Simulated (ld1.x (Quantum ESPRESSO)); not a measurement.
## LDA (PZ) ultrasoft dataset for Zn, non-relativistic all-electron reference.

```
Element                 : zinc (Zn)
Generator               : ld1.x (Quantum ESPRESSO) 7.5
Type                    : ultrasoft
Functional              : LDA (PZ)
Relativity              : non-relativistic
Frozen core             : [Ar]
Valence charge          : 12
Reference configuration : 3d10 4s2 4p0
Partial waves           : 4s (bound): rcut 1.40, rcutus 1.80 bohr; 4s channel at 0.1 Ry: rcut 1.40, rcutus 1.80 bohr; 4p (bound, empty): rcut 3.50, rcutus 3.90 bohr; 4p channel at 0.4 Ry: rcut 3.50, rcutus 3.90 bohr; 3d (bound): rcut 0.65, rcutus 0.85 bohr; 3d channel at 0.65 Ry: rcut 0.65, rcutus 0.85 bohr
Local potential         : all-electron potential smoothed inside 0.65 bohr (lloc = -1)
Core correction         : a·sin(br)/r model core, default radius (core density twice the valence density)
Augmentation charge     : PSQ, radius 0.65 bohr
```

Task: Is a potential produced?

Result: No. ld1.x (Quantum ESPRESSO) 7.5 stopped with "chargeps: negative rho": the spherical valence density built from the smooth waves and the augmentation charge turned negative at some radius.

The run behind this lasted 0.09 s of wall time on one thread (processor not recorded).
